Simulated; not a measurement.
Reaction (redistribution): `[CH3][Sn-]1[O]C(C(F)(F)F)=CC(C(F)(F)F)=[O+]1` + `[OH][In]([F])[F]` → `[CH3][Sn][OH]` + `FC(F)(F)C1=CC(C(F)(F)F)=[O+][In-]([F])([F])[O]1`

Calculated with an electronic-structure code (gas phase, PBE0-D4/def2-TZVP geometries, no zero-point term in ΔE). CCSD(T)/CBS adds triple-zeta CCSD(T) − MP2 to the extrapolated MP2 energy (def2 sets, frozen cores). DFT in def2-TZVPP. B3LYP here is the variant with VWN-RPA as its local correlation; programs differ in this. HSE06 is defined as in plane-wave codes. Elements past krypton have def2 core potentials. For In, Sn outer-core shells are correlated without core-valence functions, which leaves a few kJ/mol of doubt a bond. Each species was taken in one conformer, which may not be the lowest.

`[CH3][Sn-]1[O]C(C(F)(F)F)=CC(C(F)(F)F)=[O+]1`:

Z-matrix (Å, degrees):
```
C
Sn 1 2.181
H 1 1.093 2 109.9
H 1 1.093 2 109.9 3 118.9
H 1 1.092 2 111.5 3 -120.6
O 2 2.211 1 89.5 3 79.7
O 2 2.211 1 89.5 3 161.4
C 6 1.251 2 127.7 1 74.5
C 7 1.251 2 127.7 1 -74.5
C 8 1.392 6 128.8 2 10.1
C 8 1.540 6 112.8 2 -170.7
C 9 1.540 7 112.8 2 170.8
H 10 1.077 8 118.5 6 179.9
F 11 1.332 8 112.7 6 179.9
F 11 1.331 8 109.9 6 -59.5
F 11 1.331 8 109.7 6 59.5
F 12 1.331 9 109.7 7 -59.8
F 12 1.332 9 112.7 7 179.9
F 12 1.331 9 109.9 7 59.2
```

`[OH][In]([F])[F]`:

```xyz
5

O     0.543   -0.234   -1.407
In    0.063    0.167    0.445
F     1.253    1.031    1.682
F    -1.678   -0.296    1.150
H    -0.181   -0.667   -1.870
```

`[CH3][Sn][OH]`:

```xyz
7

C     0.225   -0.922   -0.069
Sn    0.519    0.913   -1.236
O    -0.444    2.085    0.045
H     0.674   -0.803    0.922
H     0.665   -1.799   -0.547
H    -0.846   -1.103    0.069
H    -0.792    1.630    0.817
```

`FC(F)(F)C1=CC(C(F)(F)F)=[O+][In-]([F])([F])[O]1`:

```xyz
17

F     3.234    0.496    1.170
C     2.018    0.506    1.707
F     1.885    1.607    2.438
F     1.908   -0.547    2.512
C     0.960    0.498    0.587
C     0.050   -0.552    0.536
C    -0.945   -0.662   -0.429
C    -1.892   -1.875   -0.378
F    -1.613   -2.692    0.635
F    -3.146   -1.456   -0.243
F    -1.794   -2.564   -1.510
O    -1.207    0.114   -1.384
In   -0.174    1.895   -1.839
F    -1.300    3.406   -1.452
F     0.835    1.657   -3.459
O     1.060    1.494   -0.176
H     0.121   -1.323    1.285
```

| level | ΔE (kcal/mol) | difference from CCSD(T)/CBS |
| --- | --- | --- |
| LDA (SPW92) | -1.5 | 2.2 |
| BLYP-D4 | 0.5 | 4.2 |
| r2SCAN-D4 | -2.5 | 1.2 |
| B3LYP-D4 | -1.2 | 2.5 |
| r2SCANh-D4 | -2.9 | 0.8 |
| ωB97M-V | -2.6 | 1.1 |
| revPBE | -1.4 | 2.3 |
| r2SCAN | -2.8 | 0.9 |
| PBE0 | -3.0 | 0.7 |
| B3LYP | -2.7 | 1.0 |
| r2SCANh | -3.3 | 0.4 |
| HSE06 | -3.0 | 0.7 |
| CCSD/def2-SVP | -4.9 | -1.2 |
| CCSD/def2-TZVPP | -4.5 | -0.8 |
| CCSD(T)/def2-TZVPP | -3.9 | -0.2 |
| MP2/def2-QZVPP | -2.1 | 1.6 |
| CCSD(T)/CBS | -3.7 | 0 |

Largest T1 diagnostic among the species: 0.018.

From PBE to PBE0 (25 % exact exchange), in def2-TZVPP and without D4, ΔE moves by −1.8 kcal/mol. Leaving LDA and LC-ωPBE aside and taking each functional with its dispersion term where it has one, the values, not all of them listed here, spread over 4.2 kcal/mol, from PBE-QIDH to BLYP-D4. The D4 term adds +1.4 kcal/mol with B3LYP and +0.9 kcal/mol with PBE0; it sums over pairs of atoms, weighted by their polarisabilities, and B3LYP, whose exchange is more repulsive, gets the larger term.

CCSD(T)/CBS has its own doubt, a few kJ/mol and more with outer-core shells, so smaller differences from it don't rank the levels.

Wall-clock times of runs on species here (5 to 19 atoms): BLYP-D4/def2-TZVPP single point (4 runs), 0.95 to 3.2 s each on 2 to 11 threads, plus one NVIDIA H100 GPU for 2 of the runs; r2SCANh-D4/def2-TZVPP single point (4 runs), 2.2 to 4 s each on 2 to 11 threads, plus one NVIDIA H100 GPU for 2 of the runs; r2SCAN-D4/def2-TZVPP single point (4 runs), 2.2 to 6 s each on 2 to 11 threads, plus one NVIDIA H100 GPU for 2 of the runs; wB97M-V/def2-TZVPP single point (4 runs), 4 to 8.5 s each on 2 to 11 threads, plus one NVIDIA H100 GPU for 2 of the runs; CCSD(T)/def2-QZVPP single point, 9 s on one NVIDIA H100 GPU, with 2 threads; CCSD(T)/def2-TZVPP single point (4 runs), 4.6 s to 1.9 min each on 2 to 11 threads, plus one NVIDIA H100 GPU for 3 of the runs. They ran on AMD EPYC 7R13 or Arm Neoverse V1. The hosts and some GPUs were shared with other jobs. The program was a development build.
